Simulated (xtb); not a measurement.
C4H11In, charge -1, doublet, at the geometry of the source list (GFN-xTB shapes and energies of metal compounds can be far from the true ones) (a state made from the parent by changing its charge; the spin is typed, not shown lowest), atoms displaced at random by about 0.06 Å a coordinate; GFN2-xTB (xtb).

A correct input:

The xtb input:
```
$ xtb mol.xyz --gfn 2 --chrg -1 --uhf 1 --opt --json

# file mol.xyz
16

In    -0.01793489     0.46368496     0.40458542
C      1.53079427     1.59749668    -0.75299156
H      2.57268240     1.26452409    -0.70150730
H      1.61497371     2.70145385    -0.30410603
H      1.25940448     1.79592050    -1.66373680
C     -1.47674198     1.69932937     1.73119921
H     -2.21277028     0.96008758     1.97764241
H     -1.89216951     2.39424261     1.13951536
H     -0.99904671     2.00108876     2.64176324
C     -0.03692239    -1.67784105     0.25942870
C     -0.11466695    -2.13173577    -1.22672313
H     -1.00608436    -2.08040912     0.87097192
H      0.89034250    -2.22572445     0.69042028
H      0.78262985    -1.81424156    -1.84270456
H     -1.05984181    -1.88493297    -1.62971767
H     -0.10016832    -3.25452446    -1.28357751
```

It converges to -15.48570 Eh.

Edit:
```diff
-$ xtb mol.xyz --gfn 2 --chrg -1 --uhf 1 --opt --json
+$ xtb mol.xyz --gfn 2 --chrg -1 --uhf 1 --opt --alpb c2s --json
```

Predict the outcome of the edited job.

The solvent name is misspelt. The program stops before any SCF cycle: `-1- solv_model_loadInternalParam: solvent: 'c2s' is not parametrized`.

Edit:
```diff
-$ xtb mol.xyz --gfn 2 --chrg -1 --uhf 1 --opt --json
+$ xtb mol.xyz --gfn 2 --chrg -1 --uhf 1 --opt --solvent --json
```

Predict the outcome of the edited job.

An option is misspelt. The program ignores the option; the run is otherwise unchanged.

Edit:
```diff
-$ xtb mol.xyz --gfn 2 --chrg -1 --uhf 1 --opt --json
+$ xtb mol.xyz --gfn 3 --chrg -1 --uhf 1 --opt --json
```

Predict the outcome of the edited job.

--gfn 3 names no method. The program accepts it and gives the same energy as the correct input, -15.48570 Eh, so here the slip does no harm.
